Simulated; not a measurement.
Bonds to the group Y in drum (HSn)5(YSn)O6(HCO2)6. Isolated molecules, 0 K electronic values unless said otherwise. Each species was relaxed from one start; no search for lower structures was made at this level. In the def2 sets, heavy atoms carry core potentials. Strings in code marks are SMILES.

Computed with PBE0-D3(BJ)/def2-SVP // PBE-D3(BJ)/def2-SVP run with an electronic-structure code.

| species | HOMO (eV) | HOMO–LUMO gap (eV) |
|---|---|---|
| Y = methyl (drum (HSn)5(methylSn)O6(HCO2)6) | -8.08 | 6.36 |
| Y = isopropyl (drum (HSn)5(isopropylSn)O6(HCO2)6) | -7.58 | … |
| Y = n-butyl (drum (HSn)5(n-butylSn)O6(HCO2)6) | … | … |
| Y = tert-butyl | -7.43 | 5.68 |
| Y = allyl (drum (HSn)5(allylSn)O6(HCO2)6) | -7.09 | 5.32 |
| Y = benzyl | -6.64 | 4.83 |

Task: What belongs in the gaps?

Result: 
- Y = isopropyl (drum (HSn)5(isopropylSn)O6(HCO2)6), HOMO–LUMO gap (eV): 5.85
- Y = n-butyl (drum (HSn)5(n-butylSn)O6(HCO2)6), HOMO (eV): -7.80
- Y = n-butyl (drum (HSn)5(n-butylSn)O6(HCO2)6), HOMO–LUMO gap (eV): 6.07
